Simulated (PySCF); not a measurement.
A mixed set of molecules. Method: TDDFT CAM-B3LYP/def2-SVPD, vertical, gas phase, core orbitals frozen in the response, def2 core potentials past Kr (PySCF). Geometries: PBE0-D3(BJ)/def2-SVP; one conformer of each isolated species. Triplets are in the Tamm–Dancoff approximation. Atoms past krypton carry core potentials; spin–orbit coupling is left out.

Problem. Rank by computed S1–T1 gap, lowest first.
A. `C#[C][Be][CH3]`
B. `[K][Br]`
C. `CC[C@H]([SiH3])BP`
D. `[H][In]([H])([H])<-[NH2]C(C)(C)C`
E. `CCB(C)P[SiH3]`
F. `CC1[SiH2]C[SiH2]1`

Solution. B (0.05 eV), F (0.25 eV), D (0.39 eV), E (0.76 eV), A (0.89 eV), C (1.06 eV).

```
                          SMILES  S1−T1 (eV)  S1 (eV)  T1 (eV)           S1 mainly           T1 mainly  f(S1)
                         [K][Br]        0.05     3.84     3.79      H-1/H→L (≥85%)      H-1/H→L (≥83%)  0.017
               CC1[SiH2]C[SiH2]1        0.25     6.35     6.10           H→L (92%)           H→L (90%)  0.002
[H][In]([H])([H])<-[NH2]C(C)(C)C        0.39     6.16     5.77           H→L (66%)           H→L (54%)  0.013
                   CCB(C)P[SiH3]        0.76     5.06     4.31           H→L (87%)           H→L (92%)  0.046
                  C#[C][Be][CH3]        0.89     5.40     4.51  H-1/H→L/L+1 (≥88%)  H-1/H→L/L+1 (≥79%)  0.000
               CC[C@H]([SiH3])BP        1.06     5.03     3.97           H→L (87%)           H→L (93%)  0.109
```

H and L stand for HOMO and LUMO. A slash joins orbitals within 0.01 eV of each other, whose weights are summed (≥ marks a lower bound). Singlets come from full response and triplets from the Tamm–Dancoff approximation.

Timing: 6 timed runs behind this (TDDFT CAM-B3LYP/def2-SVPD; inputs of 2 to 20 atoms) needed 13 s to 3.2 min of wall time each (median 98 s), on one thread of various Arm Neoverse and Intel Xeon processors (where recorded). Some hosts were shared, so the times are rough.
